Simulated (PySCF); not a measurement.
Precursor series Zr Cl-CH3. Isolated molecules, 0 K electronic values unless said otherwise. One relaxed conformer stands for each flexible species; it need not be the lowest.

Method: PBE-D3(BJ)/def2-TZVP // BP86-D3(BJ)/def2-SVP (PySCF). All candidates: neutral, multiplicity 1. 

```json
{
 "dipole_moment": "0.00 D",
 "LUMO": "-1.78 eV",
 "HOMO": "-6.10 eV"
}
```

Q: Name which member has these values.
(A) [Zr(Cl)4]
(B) [Zr(Cl)(CH3)3]
(C) [Zr(CH3)4]

A: C, [Zr(CH3)4]. The others give [Zr(Cl)(CH3)3]: 1.71 D, -2.45 eV, -6.48 eV; [Zr(Cl)4]: 0.00 D, -3.55 eV, -8.34 eV
